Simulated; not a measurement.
Trial structure: [SnH5]−, start shape: square pyramidal.

```xyz
6

Sn     0.0000     0.0000    -0.0464
H      0.0000     0.0000     1.6075
H      1.6178     0.0000    -0.3903
H      0.0000     1.6178    -0.3903
H     -1.6178     0.0000    -0.3903
H      0.0000    -1.6178    -0.3903
```
Charge -1, spin multiplicity 1.

The numbers are results of PBE/def2-TZVPD with def2 ECPs, restricted as run, not measurements.

After 5 energy evaluations the energy has fallen by 21.9 kcal/mol and the intended bonds are there, in a shape that is square pyramidal. The end point (C4v): first-order saddle, 305i cm⁻¹. The lowest imaginary mode moves mainly H4, H3, H6, H5. The symmetry of the start probably held the run here.
Followed downhill from there, the structure relaxes by a further 1.82 kcal/mol and now the bonds are those of the previous point, in a shape that is trigonal bipyramidal (now against before: H–Sn 1.79/1.89 against 1.76/1.85 Å; sorted bond angles differing by up to 36°). The end point (D3h): minimum.

Final distances Sn1–H2 1.786 Å, Sn1–H3 1.888 Å, Sn1–H4 1.786 Å, Sn1–H5 1.888 Å, Sn1–H6 1.786 Å; angles at Sn1 90, 90, 90, 90, 90, 90, 120, 120, 120, 180°.

Bonds are judged by distance (1.2 times the sum of covalent radii, 1.32 for bridging hydrogen, 1.5 where pieces are held stiffly; atoms across a flat four-ring of two O, N, S or halogen bridges, and doubly bridged s-block atoms, are not joined).
